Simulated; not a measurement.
Geometry (Å), basis def2-TZVPD:
```xyz
4

Au     0.00000     0.00000    -0.02299
Cl     0.00000     0.00000     2.22759
O      0.00000     0.00000    -3.05909
C      0.00000     0.00000    -1.93007
```

Output of a run of the program:

```
WARN dft: RAYON_NUM_THREADS=1 ignored (pool sized by the plan → 1); use --threads N
Functional definition: B3LYP
integrals: 0.08 GiB planned
1054 factors; their error is unknown
mean field: 0.99 GiB planned
mean field evaluation 1: about -19293.1980 eV, gradient 4.2e1 eV
mean field evaluation 2: about -19230.0760 eV, gradient 1.2e2 eV
mean field evaluation 4: about -19297.3905 eV, gradient 2.5e1 eV
mean field evaluation 8: about -19300.4493 eV, gradient 7.0e-1 eV
mean field evaluation 16: about -19300.5188 eV, gradient 5.0e-2 eV
mean field evaluation 32: about -19293.1980 eV, gradient 4.2e1 eV
mean field evaluation 64: about -19298.2091 eV, gradient 2.0e1 eV
mean field evaluation 96: about -19300.5674 eV, gradient 1.6e-5 eV
mean field evaluation 128: about -19300.6727 eV, gradient 2.4e0 eV
mean field evaluation 160: about -19300.7255 eV, gradient 1.1e-5 eV
mean field -19300.72554121 eV, -709.2885811377 hartree, gradient 1.1e-5 eV, S^2 2.004377; 15 other end points of the search recorded, 0 dependent functions left out
reference -19300.72580507 eV, -709.2885908347 hartree; 26, 24 occupied and 140, 142 virtual orbitals, 1054 factors
Total energy: -19300.72580507 eV, -709.2885908347 hartree
```

Problem. Write an input that produces this run.

Solution. The 26 and 24 occupied orbitals and S^2 near 2 mark a triplet. This is an excited spin state of Au(Cl)(CO), whose ground state is a closed-shell singlet, run as a single point at the given geometry. The input is not unique; one that fits is 
Input:
```yaml
crystal:
  periodic: [false, false, false]
  atoms:
    - {symbol: Au, position_ang: [-0.00000000, -0.00000000, -0.02298669]}
    - {symbol: Cl, position_ang: [0.00000000, 0.00000000, 2.22759416]}
    - {symbol: O, position_ang: [-0.00000000, -0.00000000, -3.05909148]}
    - {symbol: C, position_ang: [-0.00000000, -0.00000000, -1.93007001]}
basis:
  gaussian:
    orbitals: def2-TZVPD
hamiltonian:
  xc: {name: B3LYP}
magnetization: {spin_polarized: true, initial_magnetization: 2}
```
